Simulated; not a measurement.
Pulling on the Zn1–H2 bond in H2Zn (SMILES [ZnH2]) (multiplicity 1 held, fragments rigid). Energies count from the point at 1.544 Å.
Geometry at that point (charge 0, multiplicity 1):
```xyz
3

Zn     0.000     0.000     0.000
H      0.000     0.000     1.544
H      0.000     0.000    -1.544
```

Restricted levels (R-, RO-) in cc, def2 and unpolarised 6-31G sets keep to the state of the molecule at rest. U- levels take the lowest unrestricted solution at each point, which mixes spins at long bonds. Active spaces are followed from a long bond inwards. Curves can end on different states.

Correlated levels freeze the cores.

Codes used: the program. Values without a source in brackets are computed.

```tsv
level	energy at R = 4.941 Å (eV)
U-HF/def2-SVP	2.701
U-SCS-MP2/def2-SVP	3.448
U-CCSD/def2-SVP	3.448
R-CCSDT/def2-SVP	3.466
R-CCSDT(Q)/def2-SVP	3.378
CASSCF(2,2)/def2-SVP	___
SC-NEVPT2 on CASSCF(2,2)/def2-SVP	3.366
FIC-MRCISD on CASSCF(2,2)/def2-SVP	3.464
FIC-MRCISD+Q on CASSCF(2,2)/def2-SVP	3.484
```

**Question.** What belongs in the gaps?

**Answer.** 
- CASSCF(2,2)/def2-SVP, energy at R = 4.941 Å (eV): 3.147

Doubts at one or more of the structures used: a spin-contaminated determinant (U-HF/def2-SVP, U-SCS-MP2/def2-SVP, U-CCSD/def2-SVP); other coupled-cluster roots lie near (R-CCSDT/def2-SVP, R-CCSDT(Q)/def2-SVP); T1 above 0.05 (R-CCSDT/def2-SVP, R-CCSDT(Q)/def2-SVP); a restricted determinant that unrestricted orbitals would lower (R-CCSDT/def2-SVP, R-CCSDT(Q)/def2-SVP). At so long a bond, perturbative corrections on a closed-shell determinant tend to overshoot, so the drop from R-CCSDT to R-CCSDT(Q) reflects a failure of the method and not the bond's true energy.
